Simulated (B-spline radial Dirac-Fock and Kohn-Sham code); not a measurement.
X-ray form factors of californium in several charge states

Level of theory: Dirac-Fock orbitals of the configuration average with a finite nucleus; a radial B-spline solver.

Configurations: Cf²⁶⁺ [Xe] 4f14 5d4; Cf²⁷⁺ [Xe] 4f14 5d3; Cf²⁸⁺ [Xe] 4f14 5d2; Cf³³⁺ [Kr] 4d10 4f14 5s2 5p3; Cf³⁸⁺ [Kr] 4d10 4f14. The first column is f₀ of Cf²⁶⁺, the others are differences from it.

```tsv
s (Å⁻¹)	Cf²⁶⁺	Δ Cf²⁷⁺	Δ Cf²⁸⁺	Δ Cf³³⁺	Δ Cf³⁸⁺
0	72.000	-1.000	-2.000	-7.000	-12.000
0.05	71.828	-0.989	-1.979	-6.934	-11.898
0.1	71.316	-0.957	-1.916	-6.738	-11.596
0.15	70.479	-0.906	-1.814	-6.422	-11.107
0.2	69.340	-0.837	-1.679	-5.999	-10.450
0.25	67.930	-0.755	-1.517	-5.488	-9.651
0.3	66.285	-0.663	-1.335	-4.909	-8.740
0.35	64.446	-0.566	-1.142	-4.287	-7.752
0.4	62.454	-0.467	-0.945	-3.644	-6.719
0.45	60.353	-0.370	-0.753	-3.004	-5.677
0.5	58.183	-0.279	-0.571	-2.385	-4.655
0.6	53.784	-0.124	-0.259	-1.283	-2.779
0.7	49.504	-0.013	-0.035	-0.432	-1.254
0.8	45.506	+0.051	+0.096	+0.132	-0.157
0.9	41.872	+0.074	+0.148	+0.428	+0.513
1	38.620	+0.070	+0.141	+0.509	+0.814
1.1	35.725	+0.049	+0.101	+0.443	+0.837
1.2	33.142	+0.022	+0.048	+0.298	+0.679
1.4	28.722	-0.022	-0.042	-0.026	+0.165
1.6	25.064	-0.038	-0.076	-0.221	-0.255
```

Values without a named source are computed, but for edge energies of neutral atoms, which are taken from tables.
